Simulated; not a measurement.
The numbers below are computed, except where a source is named.
Correlation energies from several functionals, in hartree. Species: Rf4+ [Rn] 5f14; Cl14+ [He] 2s1. Code: a radial shooting solver on a logarithmic mesh with Libxc functionals. Model: non-relativistic Kohn-Sham, exchange-only B88, spin-polarised, spherical densities, point nucleus. Every spin shell is full or empty, so the densities are truly spherical. Functionals are evaluated on that one density, not self-consistently.

\begin{tabular}{lrr}
functional & Rf4+ & Cl14+ \\ \hline
PW92 & -11.042 & -0.28154 \\
VWN5 & -11.085 & -0.28255 \\
Wigner & -5.4701 & -0.11782 \\
PBE & -6.6517 & -0.058667 \\
PBEsol & -7.3969 & -0.077118 \\
LYP & -5.6488 & -0.087780 \\
P86 & -7.4371 & -0.12479 \\
AM05 & -10.469 & -0.24657 \\
revTPSS & -6.6913 & -0.059063 \\
SCAN & -6.7076 & -0.060687 \\
r2SCAN & -6.7070 & -0.060817 \\
B95 & -8.3540 & -0.10081 \\
Tao-Mo & -6.5359 & -0.041368 \\
\end{tabular}

Of two timed runs behind this, the shorter took 0.11 s of wall time and the longer 0.46 s, on one thread (processor not recorded).
